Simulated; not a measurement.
Values are calculated unless marked as measured or tabulated.
Problem. These are the eigenvalues of the occupied orbitals of an atom or ion with whole-number occupations (eV). Level of theory: Dirac Kohn-Sham, BLYP, spin-unpolarised, spherical densities, finite nucleus; Fermi nuclear charge, rms radius of each element as measured or else 0.836 A^(1/3) + 0.57 fm (a radial shooting solver on a logarithmic mesh with Libxc functionals).

1s1/2: -93051.67
2s1/2: -16787.09
2p1/2: -16145.78
2p3/2: -13689.01
3s1/2: -4079.763
3p1/2: -3787.555
3p3/2: -3235.625
3d3/2: -2754.953
3d5/2: -2638.379
4s1/2: -954.7530
4p1/2: -826.7463
4p3/2: -689.7859
4d3/2: -481.1047
4d5/2: -455.5481
4f5/2: -184.1114
5s1/2: -179.4913
4f7/2: -178.1326
5p1/2: -134.3388
5p3/2: -107.1346
5d3/2: -43.4218
5d5/2: -39.9695
6s1/2: -24.7395
6p1/2: -14.9112
6p3/2: -12.1089

Which element is it, and in what charge state? The configuration may be excited. Open shells, if any, are shared by 2j + 1.

Solution. Z = 84, polonium, charge +1: Po+ in [Hg] 6p3. The list shows which subshells hold electrons but not how many an open one holds; the 1s level, -3419.6 hartree, gives Z - s = 82.7 by -(Z - s)^2/2, which with screening and relativity narrows Z to a few neighbours, and the depths of the outer levels then fix element, charge and occupations together.

Run time: the calculation behind this needed 0.23 s of wall time on one thread (processor not recorded).
